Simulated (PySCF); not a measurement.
A species of formula C3H6ClFSi has this rotational fingerprint, computed with PBE0-D3(BJ)/def2-SVP geometry optimisation, gas phase (PySCF 2.14.0):

| Item | Value |
| --- | --- |
| Rotational constants | A = 2377, B = 1874, C = 1536 MHz |
| Dipole components | \|μa\| = 2.14 D, \|μb\| = 0.13 D, \|μc\| = 1.54 D |
| Inertial defect | -153.32 u·Å² |
| κ | -0.20 |

Problem. Which candidate fits, each taken in the one conformer that was computed?
A. `F[Si]1(Cl)CCC1`
B. `[F:1][SiH2:2][CH2:3]/[CH:4]=[CH:5]\[Cl:6]` with F1–Si2–C3–C4 64°, Si2–C3–C4–C5 93°
C. `[CH2:1]=[CH:2][Si@:3]([CH3:4])([F:5])[Cl:6]` with C1–C2–Si3–C4 -57°
D. `[CH2:1]=[C:2]([F:3])[SiH2:4][CH2:5][Cl:6]` with C1–C2–Si4–C5 122°, C2–Si4–C5–Cl6 178°
E. `[F:1][Si@@H:2]1[CH2:3][CH2:4][C@H:5]1[Cl:6]` with F1–Si2–C3–C4 -138°, Si2–C3–C4–C5 26°, C3–C4–C5–Cl6 -151°, F1–Si2–C5–C4 139°

Solution. C. It is C=C[Si@](C)(F)Cl, an asymmetric top, point group C1. The candidates at the same level (rigid rotor, commonest isotopes):

| SMILES | A (MHz) | B (MHz) | C (MHz) | μa (D) | μb (D) | μc (D) | Δ (u·Å²) | point group | rotor |
| --- | --- | --- | --- | --- | --- | --- | --- | --- | --- |
| C=C(F)[SiH2]CCl | 6179 | 916.9 | 855.1 | 1.30 | 0.63 | 0.90 | -41.91 | C1 | near-prolate asymmetric top |
| F[SiH2]C/C=C\Cl | 5031 | 1019 | 947.0 | 0.38 | 0.43 | 0.84 | -62.95 | C1 | near-prolate asymmetric top |
| C=C[Si@](C)(F)Cl | 2377 | 1874 | 1536 | 2.14 | 0.13 | 1.54 | -153.32 | C1 | asymmetric top |
| F[Si@@H]1CC[C@H]1Cl | 3579 | 1572 | 1181 | 0.80 | 2.00 | 0.07 | -34.80 | C1 | asymmetric top |
| F[Si]1(Cl)CCC1 | 3425 | 1743 | 1500 | 2.12 | 1.07 | 0.00 | -100.68 | Cs | asymmetric top |

`F[SiH2]C/C=C\Cl` has A 112 % too high; `F[Si@@H]1CC[C@H]1Cl` has A 51 % too high; `F[Si]1(Cl)CCC1` has A 44 % too high; `C=C(F)[SiH2]CCl` has A 160 % too high. No structure here is proved a minimum.

Time and hardware: 5 timed runs behind this (PBE0-D3(BJ)/def2-SVP geometry optimisation; inputs of 12 atoms) took 31 s to 2 min of wall time each (median 58 s), on one thread of various Arm Neoverse processors. The hosts were shared, so the times are rough.
